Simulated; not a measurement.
The berkelium ion Bk7+ is in [Rn] 5f(5/2: 4, 7/2: 0). Method: Dirac Kohn-Sham, relativistic LDA (MacDonald-Vosko exchange, VWN5 correlation), spin-unpolarised, spherical densities, finite nucleus; Fermi nuclear charge, rms radius of each element as measured or else 0.836 A^(1/3) + 0.57 fm; computed with a radial shooting solver on a logarithmic mesh with Libxc functionals. Sub-shells are occupied by j as written (lower j first in brackets). One electron is removed from 6p3/2, 6s1/2, 6p1/2, 5f5/2 in turn, with full relaxation. Which removal costs least, and what does each cost?

Answer. 5f5/2 112.81 eV; 6p3/2 113.77 eV; 6p1/2 131.50 eV; 6s1/2 155.66 eV. The 5f5/2 electron leaves first.

Cost: 5 timed runs behind this took 0.2 to 0.21 s of wall time each (median 0.2 s), on one thread (processor not recorded).
